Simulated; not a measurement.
Results of a calculation; reference values are marked as such.
All-electron atom: the lead ion Pb3+ in [Xe] 4f14 5d10 6s1.

Code: a radial shooting solver on a logarithmic mesh with Libxc functionals. Model: Dirac Kohn-Sham, PBEsol, spin-unpolarised, spherical densities, finite nucleus; Fermi nuclear charge, rms radius 5.5012 fm.

Energy parts (eV):
part                       energy
total                  -569128.48
kinetic                 661710.86
electron-nucleus      -1437750.25
Hartree                 217351.47
exchange-correlation    -10440.55

Orbitals (lengths in bohr, moments of r in powers of bohr; r(max) is where P^2 peaks):
orbital,occ.,eigenvalue (eV),<r^2>,<1/r>,r(max)
1s1/2,2,-87916.36,0.0003577,101.2,0.009849
2s1/2,2,-15736.52,0.005369,25.03,0.05740
2p1/2,2,-15121.74,0.003776,25.00,0.04199
2p3/2,4,-12933.64,0.004958,19.96,0.04970
3s1/2,2,-3798.862,0.03480,9.181,0.1615
3p1/2,2,-3519.591,0.03160,9.097,0.1504
3p3/2,4,-3031.455,0.03794,7.778,0.1660
3d3/2,4,-2569.245,0.02893,7.679,0.1289
3d5/2,6,-2465.318,0.03065,7.386,0.1331
4s1/2,2,-881.8520,0.1669,3.901,0.3629
4p1/2,2,-760.7040,0.1692,3.793,0.3603
4p3/2,4,-641.1157,0.2005,3.335,0.3920
4d3/2,4,-442.9982,0.2084,3.139,0.3832
4d5/2,6,-420.6720,0.2192,3.036,0.3928
5s1/2,2,-172.3596,0.8178,1.621,0.7899
4f5/2,6,-164.1158,0.2434,2.696,0.3474
4f7/2,8,-159.0824,0.2503,2.656,0.3519
5p1/2,2,-130.9202,0.9380,1.498,0.8278
5p3/2,4,-108.4764,1.135,1.330,0.9051
5d3/2,4,-51.0523,1.810,1.047,1.052
5d5/2,6,-48.3799,1.934,1.009,1.084
6s1/2,1,-37.5029,4.872,0.6166,1.878
6p1/2,0,-28.1000,6.511,0.5287,2.137
6p3/2,0,-25.2791,7.765,0.4795,2.350
6d3/2,0,-14.5846,15.42,0.3399,3.339
6d5/2,0,-14.2964,16.05,0.3336,3.420

The highest occupied level is 6s1/2 at -37.503 eV. Summed over all electrons, <r^2> = 39.47 bohr^2, which gives a Langevin (diamagnetic) susceptibility term of -31.3 x 10^-6 cm^3/mol.

The run behind this took 0.2 s on one thread (processor not recorded).
